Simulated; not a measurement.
A structure relaxed at PBE0-D4/def2-TZVP, charge 0, multiplicity 1:

Cartesian coordinates in Å:
```
N 0.4968 0.9284 -1.9489
C 0.9234 0.4350 -0.8619
C 0.2798 0.7210 0.4355
Sn -1.0526 -0.9013 0.9725
H 1.0498 0.6003 -2.7383
H 1.7790 -0.2549 -0.8209
H 1.0108 0.8034 1.2418
H -0.3241 1.6270 0.3787
H -0.1975 -2.3772 0.8746
H -2.3696 -0.9193 -0.1071
H -1.5957 -0.6624 2.5741
```

Problem. Give its formula and SMILES.

Solution. C2H7NSn, `N=C[CH2][SnH3]`.

Problem. Summarise the bond lengths by kind.

Solution. 1 × C–N 1.268 Å; 1 × H–N 1.018 Å; 1 × C–C 1.476 Å; 3 × C–H 1.090 to 1.100 Å; 1 × C–Sn 2.167 Å; 3 × H–Sn 1.703 to 1.709 Å.

All numbers were calculated with an electronic-structure code.

Wall time of a run on this molecule (11 atoms): PBE0-D4/def2-TZVP relaxation, 25 s. It ran on 4 threads of Arm Neoverse V1. The host was shared, and the program was a development build.
